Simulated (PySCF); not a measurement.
Several orderings of computed values.

Species are written as SMILES; each is one conformer at its optimised geometry, gas phase, non-relativistic unless stated. Electronic properties by PySCF.

The conformers computed, where there is a choice (atom-mapped SMILES and torsion angles):
- `[CH3:1][C:2]#[C:3][C@H:4]([NH2:5])/[CH:6]=[N:7]/[CH3:8]`: C3–C4–C6–N7 123°, H–N5–C4–C3 -57°, H–N5–C4–C3 -173°
- `[CH3:1][CH2:2][c:3]1[cH:4][n:5][n:6]([CH3:7])[cH:8]1`: C1–C2–C3–C4 87°
- `[CH2:1]=[CH:2][O:3]/[CH:4]=[CH:5]/[CH2:6][F:7]`: C1–C2–O3–C4 180°, C2–O3–C4–C5 180°, C4–C5–C6–F7 0°
- `[H]/[N:2]=[CH:3]\[C@@:4]12[CH2:5][C@@H:6]1[C@@H:7]2[CH2:8][NH2:9]`: N2–C3–C4–C5 16°, C6–C7–C8–N9 80°, H–N9–C8–C7 -61°, H–N9–C8–C7 58°
- `[CH3:1][n+:2]1[cH:3][s:4][c:5]([O:6][CH:7]=[O:8])[cH:9]1`: S4–C5–O6–C7 180°, C5–O6–C7–O8 0°

The conformers of `F[C@@H]1CCCO[C@@H]1F` and `[H]/N=C\[C@@H]1CC=NCC1` aren't listed.

Question: Rank by smallest rotational constant, highest first (GFN2-xTB).
A. `[H]/N=C\[C@@]12C[C@@H]1[C@@H]2CN`
B. `CC1=C(C)N(C)C=N1`
C. `CCC1=CN(C)N=C1`
D. `C=CO/C=C/CF`
E. `CC#C[C@H](N)/C=N/C`

Answer: B (1.291 GHz), C (1.122 GHz), A (1.044 GHz), D (0.918 GHz), E (0.816 GHz).

Question: Rank by lowest triplet excitation (Tamm–Dancoff), lowest first (TDA PBE0/def2-SVPD at GFN2-xTB geometries).
A. `c1nc(C)c(n1C)C`
B. `F[C@@H]1CCCO[C@@H]1F`
C. `FC/C=C/OC=C`
D. `CCc1cnn(C)c1`
E. `C(/[C@H]1CCN=CC1)=N/[H]`

Answer: C (4.02 eV), E (4.12 eV), A (4.31 eV), D (4.62 eV), B (7.45 eV).

Question: Give the two extremes of that set in kJ/mol.

Answer: `C=CO/C=C/CF`: 388 kJ/mol; `F[C@@H]1CCCO[C@@H]1F`: 719 kJ/mol.

Question: Rank by static isotropic polarisability, highest first (PBE0/def2-SVPD at GFN2-xTB geometries).
A. `[H]/N=C\[C@@H]1CC=NCC1`
B. `C=CO/C=C/CF`
C. `[H]/N=C\[C@@]12C[C@@H]1[C@@H]2CN`
D. `F[C@@H]1CCCO[C@@H]1F`
E. `CC#C[C@H](N)/C=N/C`
F. `C[n+]1csc(OC=O)c1`

Answer: E (91.0 au), C (85.8 au), F (83.7 au), A (81.4 au), B (72.6 au), D (62.3 au).

Question: Rank by lowest singlet excitation, lowest first (TDDFT PBE0/def2-SVPD at GFN2-xTB geometries).
A. `Cn1c(C)c(nc1)C`
B. `CCC1=CN(C)N=C1`
C. `[H]/N=C\[C@@H]1CC=NCC1`
D. `CC#C[C@H](N)/C=N/C`
E. `O(C=O)c1sc[n+](c1)C`
F. `C=CO/C=C/CF`

Answer: C (4.90 eV), E (5.02 eV), D (5.17 eV), A (5.38 eV), F (6.05 eV), B (6.30 eV).

Question: By how much do the two ends of that ranking differ?

Answer: By 1.40 eV, between `CCc1cnn(C)c1` and `[H]/N=C\[C@@H]1CC=NCC1`.

Question: Rank by HOMO–LUMO gap, lowest first (PBE0/def2-SVPD at GFN2-xTB geometries).
A. `C[n+]1csc(OC=O)c1`
B. `CC#C[C@H](N)/C=N/C`
C. `CCC1=CN(C)N=C1`
D. `[H]/N=C\[C@@]12C[C@@H]1[C@@H]2CN`
E. `C(/OC=C)=C\CF`
F. `Cc1ncn(C)c1C`
G. `F[C@@H]1CCCO[C@@H]1F`

Answer: A (5.80 eV), D (6.19 eV), F (6.42 eV), E (6.66 eV), B (6.78 eV), C (7.19 eV), G (8.72 eV).

Question: By how much do the two ends of that ranking differ?

Answer: By 2.92 eV, between `F[C@@H]1CCCO[C@@H]1F` and `C[n+]1csc(OC=O)c1`.

Question: Rank by HOMO energy, lowest first (PBE0/def2-SVPD at GFN2-xTB geometries).
A. `NC[C@@H]1[C@]2([C@@H]1C2)/C=N\[H]`
B. `F[C@@H]1CCCO[C@@H]1F`
C. `C=CO/C=C/CF`
D. `Cc1ncn(C)c1C`
E. `C[n+]1csc(OC=O)c1`
F. `C1[C@H](CCN=C1)/C=N\[H]`

Answer: E (-12.41 eV), B (-8.17 eV), F (-6.99 eV), A (-6.71 eV), C (-6.43 eV), D (-5.98 eV).

Question: Give the two extremes of that set in hartree.

Answer: `C[n+]1csc(OC=O)c1`: -0.456 Eh; `Cc1ncn(C)c1C`: -0.220 Eh.

Timing: 8 timed runs behind this (TDDFT PBE0/def2-SVPD; inputs of 14 to 18 atoms) needed 26 to 78 s of wall time each (median 42 s), on one thread of various AMD EPYC, Arm Neoverse and Intel Xeon processors. The hosts were shared with other jobs.
